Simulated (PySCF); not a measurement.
C2H6B2BrF.
SMILES with atom numbers: `[CH3:1][BH:2][CH2:3][B:4]([F:5])[Br:6]` (hydrogens: H7, H8, H9 on C1; H10 on B2; H11, H12 on C3)

Torsions of this conformer, `[CH3:1][BH:2][CH2:3][B:4]([F:5])[Br:6]`: C1–B2–C3–B4 -90°, B2–C3–B4–F5 -93°.

The closed-shell ground state was solved at several levels (PySCF, density fitting, gas phase). Isolated species at its GFN2-xTB geometry (one conformer only). The calculation is non-relativistic and has no spin–orbit coupling, an omission that weighs most on bromine.

```csv
level,basis functions,HOMO (eV),LUMO (eV),gap (eV),dipole (D)
CAM-B3LYP/def2-SVPD,192,-9.87,-0.55,9.32,1.74
PBE0/pcSseg-1,156,-8.53,-1.64,6.89,1.67
```

What might B3LYP/pcJ-1 (pcSseg-1 on Br) (236 basis functions) give for the same quantities?

HOMO -8.23 eV, LUMO -1.81 eV, gap 6.42 eV, dipole 1.62 D.

Over all these levels, which gives the widest orbital gap and which the narrowest?

CAM-B3LYP/def2-SVPD (range-separated hybrid) has the widest, 9.32 eV, and B3LYP/pcJ-1 (pcSseg-1 on Br) (global hybrid, 20 % exact exchange) the narrowest, 6.42 eV. Functional and basis both differ between the two, so the spread mixes both effects.

How far do the dipole and the HOMO energy spread over the levels?

The dipole runs from 1.62 to 1.74 D (mean 1.68 D) and the HOMO from -9.87 to -8.23 eV.

Run times: 3 timed runs behind this (inputs of 12 atoms) needed 20 to 71 s of wall time each, on one thread of Arm Neoverse V1. Among them: PBE0/pcSseg-1 NMR shielding, 20 s; TDDFT CAM-B3LYP/def2-SVPD, 47 s. This isn't a like-for-like benchmark. The hosts were shared, so the times are rough.
